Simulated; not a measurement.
Program: an electronic-structure code.

Input:

```yaml
crystal:
  periodic: [false, false, false]
  atoms:
    - { symbol: Al, position_ang: [0.044567, -0.15356, 0.634694] }
    - { symbol: F, position_ang: [0.475261, -1.74278, 0.814915] }
    - { symbol: F, position_ang: [1.263714, 0.918608, 0.319392] }
    - { symbol: H, position_ang: [-1.444066, 0.241691, 0.373168] }
    - { symbol: Si, position_ang: [-0.04897, 0.165517, 3.457912] }
    - { symbol: H, position_ang: [-1.081562, -0.804145, 3.872129] }
    - { symbol: H, position_ang: [1.315166, -0.194635, 3.890205] }
    - { symbol: H, position_ang: [-0.41161, 1.569305, 3.734783] }
magnetization:
  spin_polarized: true
  initial_magnetization: 1
basis:
  gaussian: { orbitals: def2-SVP }
hamiltonian:
  xc: { name: BHLYP }
  dispersion: d4
neb:
  order_check: false
  images: 7
  f_tol: 0.05
  max_iterations: 8
  optimiser: fire
  climbing: immediate
  final_atoms:
    - { symbol: Al, position_ang: [0.2322732, -0.20590815, 0.1085585] }
    - { symbol: F, position_ang: [-0.35145881, -0.92967608, 1.90268573] }
    - { symbol: F, position_ang: [1.03465359, 0.94694548, 1.07045713] }
    - { symbol: H, position_ang: [-1.18307984, 0.27360216, -0.44500475] }
    - { symbol: Si, position_ang: [0.04728594, -0.13182567, 3.33874947] }
    - { symbol: H, position_ang: [-0.63846995, -0.96602911, 4.34002583] }
    - { symbol: H, position_ang: [1.50087142, -0.20008515, 3.50164684] }
    - { symbol: H, position_ang: [5.47042445, 7.21297752, 9.28007925] }
  initial_path: idpp
```

Run as:

```bash
$ dft run input.yaml --threads 2 --pin off --max-ram 3072MiB --backend cpu --events-out ev --progress --plain --runs-dir out
```

Task: Is this a sound run?

Result: One atom of the last end point was typed 6 Å (or 6 cell lengths) along each axis away from where it belongs. The program accepted the input, but its numbers aren't properties of this system. The run was cut off at its time limit.

```
NEB end point (image 0): max|allowed force component| = 1.662e-2 eV/Å (the criterion of neb.relax_end_points is 1.000e-2)
WARN: NEB end point (image 8): max|allowed force component| = 2.475e-1 eV/Å (the criterion of neb.relax_end_points is 1.000e-2). That is over neb.f_tol: it is no minimum, so the barrier can be far off. Relax it first
NEB iter   1: max|band force component| = 4.108e0 eV/Å  barrier→ = 5.0190 eV  barrier← = 0.7464 eV  CI = image 6  Δτ_max = 0.0655 Å  (922 SCF iters)
NEB iter   2: max|band force component| = 2.982e0 eV/Å  barrier→ = 4.8880 eV  barrier← = 0.6154 eV  CI = image 6  Δτ_max = 0.1163 Å  (404 SCF iters)
NEB iter   3: max|band force component| = 2.095e0 eV/Å  barrier→ = 4.7308 eV  barrier← = 0.4581 eV  CI = image 6  Δτ_max = 0.0363 Å  (410 SCF iters)
Error: SIGTERM received: run cancelled behind 594 evaluations of the mean field
```

The BHLYP-D4/def2-SVP path search behind this (8 atoms in its input) was stopped at its time limit after 90 s of wall time on 2 threads of Intel Xeon Platinum 8488C (Sapphire Rapids), with a peak memory of 0.28 GiB. The host was shared, so the time is rough. The program was a development build.
